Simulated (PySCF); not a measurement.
gold atom (Au), doublet (core potentials on Au). Base run: M062X/def2-TZVP (PySCF).

Here is a job for PySCF.
```python
from pyscf import gto, scf, dft

mol = gto.M(
    atom='''
Au    0.000000    0.000000    0.000000
''',
    basis='def2-tzvp',
    ecp={'Au': 'def2-tzvp'},
    charge=0,
    spin=1,
    verbose=3,
)

mf = dft.UKS(mol)
mf.xc = 'm062x'
mf.kernel()
mf.analyze()
```

The base run was repeated with changes; each row names its change, and settings that it needs were set with it.

| change | ΔE vs base (kcal/mol) | <S^2> | SCF cycles | outcome |
|---|---|---|---|---|
| base | 0.000 | 0.751 | 11 | converged |
| charge = 2; multiplicity = 2 | - | - | 50 | not converged |
| charge = 0; multiplicity = 6 | - | - | 50 | not converged |
| charge = -1; multiplicity = 1 | -36.06 | 0.000 | 10 | converged |
| charge = 0; multiplicity = 4 | - | - | 50 | not converged |
| charge = 1; multiplicity = 3 | - | - | 50 | not converged |
| reference = restricted open-shell | 0.595 | 0.750 | 9 | converged |
| charge = 1; multiplicity = 1 | 206.5 | 0.000 | 6 | converged |

Open shells are given as the SCF converged; they aren't shown to be the lowest states, and a large step between rows can be another state.

All states are at the same geometry, so the differences are vertical. Another spin state of an ion may lie lower. Anions depend strongly on diffuse functions, and one that lies above the neutral species isn't bound at this level. A row whose <S^2> is well above S(S+1) is a mixture of spin states.
